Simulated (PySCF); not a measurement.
# NMR problem set

Non-relativistic Hamiltonian, a single conformation, isolated molecule, averaged over atoms made equivalent by symmetry, fast rotation or ring inversion. PBE0/pcSseg-1 with gauge-including orbitals; geometry from GFN2-xTB; B3LYP/pcJ-1 coupling constants; PySCF 2.14.0 with density-fitted response routines.

Referencing at the same level of theory: ¹H (31.72 ppm), ¹³C (186.93 ppm) against TMS. Multiplet labels drop J under 1 Hz and among equivalent protons, and merge close values. Unscaled 3J(H,H) run several per cent high. Splittings of carbon signals by F and P are missing where no couplings were computed. Where no couplings were computed, multiplicities follow the n + 1 count of equivalent neighbours, and m marks all less simple cases (inequivalent or close neighbours, rings, F or P nearby). Shifts are as computed. Against solution values, carbons near 30 ppm lie about +3 ppm off and those near 130 ppm about +5 ppm. Of 1211 compounds with measured shifts, 218 miss one by over three times the rms of a fit or turn the order of signals round; such compounds aren't used in these exercises.

Task: C$_{8}$H$_{7}$N$_{3}$. ¹H NMR (500 MHz, computed): δ 1.63 (s, 3H), 1.29 (m, 2H), 0.79 (m, 2H). ¹³C{¹H} NMR (computed): δ 114.9 (C), 31.5 (C), 25.5 (C), 21.6 (CH3), 13.7 (CH2). Give a structure.

Result: `C1(C)(C(C#N)(C#N)C#N)CC1`. The formula gives 7 degrees of unsaturation (1 ring in the answer). 5 carbon signals for 8 carbons: some carbons are equivalent by symmetry or fast rotation. Carbon types of the structure: 5 × C, 2 × CH2, 1 × CH3, which accounts for all hydrogens. δC 114.9: nitrile carbon; this is the usual window of a C≡N carbon, which has no attached hydrogen. δC 31.5: quaternary sp3 carbon α to a nitrile; aliphatic region, no heteroatom directly attached. δC 25.5, 13.7: three-membered-ring carbon; carbons of three-membered rings are unusually shielded. δH 1.29, 0.79: hydrogen on a three-membered-ring carbon; cyclopropane-type protons are shielded by the ring.

This is the structure that produced the data.

Task: C$_{3}$H$_{2}$O. ¹H NMR (400 MHz, computed): δ 9.10 (s, 2H). ¹³C{¹H} NMR (computed): δ 267.8, 221.7, 182.5. Give a structure.

Result: `C=C=C=O`. The formula gives 3 degrees of unsaturation (no ring in the answer). 3 carbon signals for 3 carbons: no two carbons are equivalent. Carbon types of the structure: 2 × C, 1 × CH2, which accounts for all hydrogens. δC 267.8: central carbon of a ketene. δC 221.7: central carbon of an allene; the central sp carbon of an allene is among the most deshielded carbons of hydrocarbons. δC 182.5: terminal carbon of a cumulated C=C=C unit. δH 9.10: hydrogen on a terminal carbon of a cumulated C=C=C unit.

Task: C$_{6}$H$_{4}$F$_{2}$O$_{2}$. ¹H NMR (600 MHz, computed): δ 7.60 (m, 1H), 7.13 (m, 1H), 2.91 (s, 2H). ¹³C{¹H} NMR (computed): δ 204.7, 204.4, 162.2, 154.6, 113.0, 44.2. What is it?

Result: `O=C1C=C(C(F)F)C(=O)C1`. The formula gives 4 degrees of unsaturation (1 ring in the answer). 6 carbon signals for 6 carbons: no two carbons are equivalent. Carbon types of the structure: 3 × C, 2 × CH, 1 × CH2, which accounts for all hydrogens. δC 204.7, 204.4: ketone carbonyl carbon; low-lying n→π* states of the double bond to the heteroatom give a large paramagnetic term (-264 ppm). δC 162.2, 154.6: β carbon of a C=C–C=O unit; conjugation with the carbonyl draws π density from the β position. δC 113.0: allylic sp3 CH bonded to 2 F; 2 electronegative neighbours deshield it. δH 7.60: hydrogen on a β carbon of a C=C–C=O unit; attached to an sp2 carbon and in the plane of the double bond.

The data come from this structure; uniqueness wasn't tested.

Wall-clock times: B3LYP/pcJ-1 indirect spin-spin coupling (6 atoms), 6.9 s; PBE0/pcSseg-1 NMR shielding (3 runs, 6 to 18 atoms), 3.4 to 38 s each. They ran on one thread of Arm Neoverse V2 (where recorded). Each time covers all that its run computed. Some hosts were shared with other jobs.
